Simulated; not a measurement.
Reactions of C$_{3}$H$_{9}$NSi (`CC(C)[Si]N`).

Calculated with an electronic-structure code (gas phase, PBE0-D4/def2-TZVP geometries, no zero-point term in ΔE). CCSD(T)/CBS is the MP2 limit (def2-TZVPP, def2-QZVPP) plus CCSD(T) − MP2 in def2-TZVPP, frozen cores. This one scheme is used for every species. DFT in def2-TZVPP. For Br outer-core shells are correlated without core-valence functions, which leaves a few kJ/mol of doubt a bond. Scalar relativity is left out up to krypton. Each species was taken in one conformer, which may not be the lowest.

```tsv
reaction	CCSD/CBS(def2) (kJ/mol)	MP2/CBS(def2) (kJ/mol)	r2SCAN-D4 (kJ/mol)	PBE-D4 (kJ/mol)	CCSD(T)/CBS(def2) (kJ/mol)
`CC(C)[Si]N` + HCl → `CC(C)[Si]Cl` + NH₃	-24	-26	-24	-26	-24
`CC(C)[Si]N` + `CC(C)CS` → `CCC(C)CS` + `CC[Si]N`	-4	-2	-3	-3	-3
`CC(C)[Si]N` → `C=NC[SiH2]C`	61	63	48	57	61
`CC(C)[Si]N` + H₂ → `N[SiH]` + propane	-40	-23	-31	-28	-32
`CC(C)[Si]N` + HBr → `CC(C)Br` + `N[SiH]`	21	23	24	25	22
`CC(C)[Si]N` → `CCC(=N)[SiH3]`	75	79	67	74	74
```

Largest T1 diagnostic: 0.015, for `N[SiH]`.

Wall-clock times of runs on species here: PBE0-D4/def2-TZVP vibrational analysis (12 runs), 0.15 s to 4.3 min each. They ran on 2 to 4 threads of various AMD EPYC and Arm Neoverse processors (where recorded). Some shared hosts; development build.
